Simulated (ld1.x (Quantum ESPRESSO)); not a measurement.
**Plane-wave convergence, TM potential for K (Z = 19)**

| Item | Value |
| --- | --- |
| Element | potassium (K) |
| Generator | ld1.x (Quantum ESPRESSO) 7.5 |
| Type | norm-conserving Troullier–Martins (Kleinman–Bylander form) |
| Functional | PBE |
| Relativity | scalar-relativistic |
| Frozen core | [Ne] |
| Valence charge | 9 |
| Reference configuration | 3s2 3p6 4s1 4p0 |
| Partial waves | 3s (bound): rc 2.00 bohr; 3d channel at 0.1 Ry: rc 1.60 bohr; 3p (bound): rc 1.80 bohr |
| Local potential | the p channel |
| Core correction | a·sin(br)/r model core inside 1.55 bohr |

Occupied shells without a wave of their own: 4s. They enter only through the test configuration that unscreens the potential, and ld1.x also counts them in the model core charge.

The pseudo-atom Hamiltonian at the reference potential is diagonalised in spherical Bessel functions j_l(qr) that vanish at 20 bohr, with q² up to the cutoff. All-electron valence levels (Ry): 3s -2.5976, 4s -0.1704, 3p -1.3828, 4p -0.0591.

Q: How do the lowest levels (Ry) of each channel move with the cutoff, and are there ghosts?

A:

```
cutoff (Ry)     s #1     s #2    d #1    d #2     p #1     p #2    p #3    f #1    f #2  Σ f·Δε (mRy)
          8  -2.5841  -0.1756  0.0195  0.1029  -1.0877  -0.0484  0.0576  0.0842  0.2027        1798.3
         12  -2.5859  -0.1766  0.0187  0.1005  -1.2850  -0.0552  0.0527  0.0842  0.2027         609.9
         21  -2.5964  -0.1767  0.0171  0.0957  -1.3781  -0.0588  0.0503  0.0842  0.2027          30.6
         30  -2.5972  -0.1767  0.0156  0.0914  -1.3826  -0.0590  0.0502  0.0842  0.2027           2.2
         45  -2.5976  -0.1767  0.0133  0.0850  -1.3827  -0.0590  0.0502  0.0842  0.2027           0.6
         55  -2.5976  -0.1767  0.0127  0.0835  -1.3827  -0.0590  0.0502  0.0842  0.2027           0.2
        400  -2.5976  -0.1767  0.0126  0.0831  -1.3828  -0.0590  0.0502  0.0842  0.2027           0.0
```

Result: no extra level below or beside the all-electron valence levels (s, d, p, f tested); 10 mRy is reached at 25 Ry and 1 mRy at 45 Ry.

ld1.x takes every shell without a wave as core, so the model core holds the 4s electrons as well and exchange and correlation see them twice. This cancels in the reference configuration, but the file is broken for other ones, and its errors say nothing about a proper core correction. Its largest configuration-test error is -316 meV.

The run behind this needed 1.1 s of wall time on one thread (processor not recorded).
